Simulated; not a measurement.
A set of 12 reactions (bond dissociation), with CCSD(T)/CBS values in kJ/mol:

```
                                                          reaction     ΔE
                              `C[SiH2]SSC` → `CS[S]`• + `C[SiH2]`•  315.9
`[F][Al]([F])[O]CC(F)(F)F` → `[CH2]C(F)(F)F`• + `[O][Al]([F])[F]`•  460.1
                    `C[O][SnH]([OH])[Br]` → Br• + `C[O][SnH][OH]`•  368.5
                `C[CH2][In]([NH2])[Cl]` → Cl• + `C[CH2][In][NH2]`•  424.4
                `[OH][SnH]([OH])[Cl]` → H• + `[OH][Sn]([OH])[Cl]`•  326.7
                      `[GeH3][S][GeH3]` → `[GeH3]`• + `[S][GeH3]`•  351.6
            `O[SiH2][SiH2][SiH2]F` → `F[SiH2]`• + `O[SiH2][SiH2]`•  333.4
                        `FB(F)C[SiH3]` → `F[B]F`• + `[CH2][SiH3]`•  473.9
                                        `[Li][O]C` → Li• + `C[O]`•  395.1
        `[OH][GeH2][O][SiH](O)O` → `[OH][GeH2]`• + `[O][SiH](O)O`•  513.1
                                  `C#COCF` → `[CH2]F`• + `C#C[O]`•  257.1
                      `[CH3][Al]([F])[SH]` → `[CH3][Al][SH]`• + F•  674.5
```

Program: an electronic-structure code. Geometries: PBE0-D4/def2-TZVP. ΔE: electronic, gas phase. CCSD(T)/CBS is the MP2 limit (def2-TZVPP, def2-QZVPP) plus CCSD(T) − MP2 in def2-TZVPP, frozen cores. This one scheme is used for every species, atoms too. Functionals use def2-TZVPP. B3LYP here is the variant with VWN-RPA as its local correlation; programs differ in this. Open shells (•) are unrestricted, without spin–orbit coupling. Spin–orbit coupling would lower the free atoms: a little for Cl, F; clearly for Br. def2 core potentials past Kr. Bonds to Br, Ge, In, Li, Sn are less sure, by a few kJ/mol each and by 10 to 20 or more in all where they break to atoms, as the def2 sets lack core-valence functions. Scalar relativity is left out up to krypton. One conformer a species, not always the lowest. Close contacts that the SMILES don't draw, and that count in the energies: F···Al 2.03 Å in `[F][Al]([F])[O]CC(F)(F)F`.

Task: Give the mean, mean absolute and largest difference (level minus CCSD(T)/CBS, kJ/mol) for: PBE-D4, r2SCAN-D4, PBE0-D4, B3LYP-D4, ωB97X-V, ωB97M-V, B2PLYP, PBE, PBE0, B3LYP, MP2/def2-TZVPP, CCSD/def2-TZVPP, MP2/def2-QZVPP, HF/CBS(def2). (Estimate.)

Result: The calculation gave: 
```json
{"level": "PBE-D4", "mean": "-26.2", "mean absolute": "26.2", "largest": "-46.9"}
{"level": "r2SCAN-D4", "mean": "-32.8", "mean absolute": "32.8", "largest": "-59.0"}
{"level": "PBE0-D4", "mean": "-24.2", "mean absolute": "24.2", "largest": "-41.9"}
{"level": "B3LYP-D4", "mean": "-30.4", "mean absolute": "30.4", "largest": "-44.1"}
{"level": "ωB97X-V", "mean": "-9.1", "mean absolute": "10.0", "largest": "-28.9"}
{"level": "ωB97M-V", "mean": "-8.7", "mean absolute": "9.9", "largest": "-27.1"}
{"level": "B2PLYP", "mean": "-25.1", "mean absolute": "25.1", "largest": "-36.7"}
{"level": "PBE", "mean": "-33.0", "mean absolute": "33.0", "largest": "-58.4"}
{"level": "PBE0", "mean": "-30.3", "mean absolute": "30.3", "largest": "-48.1"}
{"level": "B3LYP", "mean": "-41.3", "mean absolute": "41.3", "largest": "-61.8"}
{"level": "MP2/def2-TZVPP", "mean": "5.3", "mean absolute": "10.4", "largest": "23.1"}
{"level": "CCSD/def2-TZVPP", "mean": "-23.2", "mean absolute": "23.2", "largest": "-36.0"}
{"level": "MP2/def2-QZVPP", "mean": "14.0", "mean absolute": "16.8", "largest": "30.7"}
{"level": "HF/CBS(def2)", "mean": "-126.4", "mean absolute": "126.4", "largest": "-180.3"}
```

The largest T1 diagnostic in the set is 0.023, for `C#C[O]`• (customary mark 0.045).

CCSD(T)/CBS is a level of theory with its own doubt, and the functionals carry their triple-zeta basis error, so these figures describe this set and don't rank the functionals.

Wall-clock times of runs on species here (3 to 13 atoms): PBE-D4/def2-TZVPP single point (31 runs), 0.7 to 18 s each on 2 to 4 threads, plus one NVIDIA H100 GPU for 4 of the runs; B3LYP-D4/def2-TZVPP single point (31 runs), 0.9 to 23 s each on 2 to 4 threads, plus one NVIDIA H100 GPU for 4 of the runs; B97M-V/def2-TZVPP single point (24 runs), 2 to 40 s each on 2 to 4 threads, plus one NVIDIA H100 GPU for 2 of the runs; MP2/def2-QZVPP single point (25 runs), 3.6 to 70 s each on 2 to 4 threads, plus one NVIDIA H100 GPU for 7 of the runs; PBE0-D4/def2-TZVP relaxation (31 runs), 3.5 s to 4.1 min each on 2 to 4 threads, plus one NVIDIA H100 GPU for 7 of the runs; PBE0-D4/def2-TZVP vibrational analysis (23 runs), 6.5 s to 2.1 min each on 2 to 4 threads, plus one NVIDIA H100 GPU for one of the runs. They ran on various AMD EPYC, Arm Neoverse and Intel Xeon processors (where recorded). Some hosts and some GPUs were shared, and the program was a development build.
